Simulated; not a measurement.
Program: an electronic-structure code. Geometries: PBE0-D4/def2-TZVP. ΔE: electronic, gas phase. CCSD(T)/CBS adds triple-zeta CCSD(T) − MP2 to the extrapolated MP2 energy (def2 sets, frozen cores). This one scheme is used for every species. DFT in def2-TZVPP. One conformer a species, not always the lowest.

Reaction (substitution at a C–O bond): `CC(C)(C)OC=O` + `N[Si](F)(F)F` → `CC(C)(C)N[Si](F)(F)F` + `O=CO`

| level | ΔE (kcal/mol) | difference from CCSD(T)/CBS |
| --- | --- | --- |
| LDA (SPW92) | -0.5 | -0.3 |
| revPBE-D4 | -2.0 | -1.8 |
| BLYP-D4 | -0.7 | -0.5 |
| BHLYP-D4 | -0.6 | -0.4 |
| ωB97X-V | -0.3 | -0.1 |
| PBE-QIDH | -0.7 | -0.5 |
| BLYP | 1.5 | 1.7 |
| r2SCANh | 0.5 | 0.7 |
| CAM-B3LYP | 1.1 | 1.3 |
| CCSD/CBS(def2) | -0.3 | -0.1 |
| CCSD(T)/CBS | -0.2 | 0 |

Largest T1 diagnostic among the species: 0.016.

The D4 term adds −1.8 kcal/mol with B3LYP and −1.1 kcal/mol with PBE0; it sums over pairs of atoms, weighted by their polarisabilities, and B3LYP, whose exchange is more repulsive, gets the larger term. Leaving LDA and LC-ωPBE aside and taking each functional with its dispersion term where it has one, the values, not all of them listed here, spread over 2.6 kcal/mol, from revPBE-D4 to B2PLYP.

B3LYP here is the variant with VWN-RPA as its local correlation; programs differ in this.

CCSD(T)/CBS has its own doubt, a few kJ/mol and more with outer-core shells, so smaller differences from it don't rank the levels.

Wall-clock times of runs on species here (5 to 19 atoms): LC-wPBE/def2-TZVPP single point (4 runs), 1.6 to 9.5 s each on 2 to 5 threads, plus one NVIDIA H100 GPU for 2 of the runs; PBE0-D4/def2-TZVP vibrational analysis (2 runs), 51 s to 2.8 min each on 2 threads. They ran on AMD EPYC or AMD EPYC 7R13 (where recorded). Some hosts and some GPUs were shared, and the program was a development build.
